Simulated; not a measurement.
The numbers below are computed, except where a source is named.
Exchange energies: the exact (Fock) value of the Kohn-Sham orbitals and density-functional approximations, in hartree. Species: O+ [He] 2s2 2p3; Og [Rn] 5f14 6d10 7s2 7p6; Hg [Hg]; Lu3+ [Xe] 4f14; Cr23+ 1s1. Level of theory: non-relativistic Kohn-Sham, r2SCAN, spin-polarised, spherical densities, point nucleus; meta-GGA in the generalised Kohn-Sham scheme (a radial shooting solver on a logarithmic mesh with Libxc functionals). Every spin shell is full or empty, so the densities are truly spherical. Functionals are evaluated on that one density, not self-consistently.

functional	O+	Og	Hg	Lu3+	Cr23+
exact	-7.90295	-645.786	-345.132	-282.069	-7.49805
LDA	-7.0787	-624.92	-332.07	-271.23	-6.4315
revPBE	-7.9009	-643.81	-344.30	-281.92	-7.4511
PW86	-7.9450	-642.26	-343.86	-281.70	-7.4713
AM05	-7.2245	-625.78	-332.74	-271.87	-6.6721
B86b	-7.8953	-645.31	-345.19	-282.67	-7.4124
G96	-7.8941	-648.61	-346.78	-283.92	-7.4676
revTPSS	-7.8939	-639.94	-342.07	-280.04	-7.4982
SCAN	-7.9080	-645.21	-345.37	-282.73	-7.4983
r2SCAN	-7.8974	-643.85	-344.58	-282.07	-7.4983
Tao-Mo	-7.9193	-640.29	-342.31	-280.26	-7.4985

Cost: 5 timed runs behind this needed 0.14 to 0.79 s of wall time each (median 0.63 s), on one thread (processor not recorded).
